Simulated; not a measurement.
Gas-phase electronic energies from the program, PBE0-D4/def2-TZVP geometries. CCSD(T)/CBS is the MP2 limit (def2-TZVPP, def2-QZVPP) plus CCSD(T) − MP2 in def2-TZVPP, frozen cores. Functionals use def2-TZVPP. def2 core potentials past Kr. For Te outer-core shells are correlated without core-valence functions, which leaves a few kJ/mol of doubt a bond. Each species was taken in one conformer, which may not be the lowest.

Reaction (substitution at a C–Te bond): `CB[Te]C` + `C[SiH](O)F` → `CO[SiH](C)F` + `CB[TeH]`

```json
{"level": "PBE0-D4", "ΔE (eV)": "0.59"}
{"level": "HF/def2-TZVPP", "ΔE (eV)": "0.41"}
```

Question: What does CCSD(T)/CBS give? (Estimate.)

Answer: the program gave: +0.68 eV. The listed levels differ from it by -0.09, -0.27 eV.

Largest T1 diagnostic among the species: 0.013.

In def2-TZVPP, CCSD(T) changes the Hartree–Fock value by +0.21 eV (the triples alone add +0.03 eV) and MP2 changes it by +0.31 eV.

CCSD(T)/CBS has its own doubt, a few kJ/mol and more with outer-core shells, so smaller differences from it don't rank the levels.

Wall times of runs on species here (8 to 12 atoms): PBE0-D4/def2-TZVPP single point (4 runs), 2.5 to 4.8 s each; CCSD(T)/def2-TZVPP single point (4 runs), 32 s to 4 min each. They ran on 2 to 4 threads of Arm Neoverse V1 or Intel Xeon 6975P-C (where recorded). Some hosts were shared, and the program was a development build.
